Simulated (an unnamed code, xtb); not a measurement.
## Isomers of C5H4ClNSi in order of energy

11 gas-phase structures of C5H4ClNSi, from a drawn sample of its isomers (lower ones may exist). Each was relaxed with GFN2-xTB:

A. `N#CC1=C(Cl)C=C[SiH2]1`, a singlet
B. `N#C[Si@@H]1C=CC(Cl)=C1`, a singlet
C. `N#CC1=CC(Cl)=C[SiH2]1`, a singlet
D. `N#C[Si@@H]1C=CC=C1Cl`, a singlet
E. `N#C[Si]1(Cl)C=CC=C1`, a singlet
F. `N#CC1=C(Cl)[SiH2]C=C1`, a singlet
G. `N#CC1=C[SiH2]C(Cl)=C1`, a singlet
H. `N#CC1=CC=C(Cl)[SiH2]1`, a singlet
I. `N#CC1=C[SiH2]C=C1Cl`, a singlet
J. `N#CC1=C[Si@@H](Cl)C=C1`, a singlet
K. `N#CC1=CC=C[Si@@H]1Cl`, a singlet

Which do you expect lowest at r2SCAN-D4/def2-SVP, and how would the others follow?

Calculated order at r2SCAN-D4/def2-SVP: E (0.0), K (3.0), J (6.5), B (32.0), D (35.0), A (35.1), C (35.7), H (37.0), I (39.7), F (40.8), G (41.5) kcal/mol. Less than 1 kcal/mol parts D and A; A and C; F and G, so the order within those pairs means little.

Energies above the lowest of each column, in kcal/mol; the last columns are at B3LYP-D3(BJ)/def2-SVP geometries and were run for some of them only (a dash: not run or not comparable):

| structure | GFN2-xTB | HF/STO-3G | r2SCAN-D4/def2-SVP | B3LYP-D3(BJ)/def2-SVP | CCSD(T)/def2-SVP + ΔMP2/def2-TZVPP |
| --- | --- | --- | --- | --- | --- |
| E | 18.6 | 0.0 | 0.0 | 0.0 | 0.0 |
| K | 0.0 | 8.9 | 3.0 | 3.7 | 8.1 |
| J | 3.5 | 9.9 | 6.5 | 6.9 | 10.0 |
| B | 37.2 | 31.2 | 32.0 | – | – |
| D | 39.2 | 33.0 | 35.0 | – | – |
| A | 20.2 | 42.6 | 35.1 | – | – |
| C | 20.4 | 41.6 | 35.7 | – | – |
| H | 21.4 | 42.5 | 37.0 | – | – |
| I | 24.7 | 44.0 | 39.7 | – | – |
| F | 25.3 | 45.4 | 40.8 | – | – |
| G | 25.6 | 44.2 | 41.5 | – | – |

CCSD(T)/def2-SVP + ΔMP2/def2-TZVPP puts E lowest of those it was run on; GFN2-xTB picks K. Frequencies (GFN2-xTB) were run for E, J, K alone. ΔMP2 is the change of the MP2 energy from the smaller to the larger basis.

Over these structures GFN2-xTB departs from r2SCAN-D4/def2-SVP by 9.8 kcal/mol on average once a common shift is removed. The r2SCAN-D4/def2-SVP energy: about 10 s on a shared host (unnamed code, xtb 6.7.1).

Hardware for the timed runs behind this: 2 threads of Intel Xeon at 2.5 GHz (Skylake/Cascade Lake). The machines were shared with other jobs. The unnamed code was a development build.
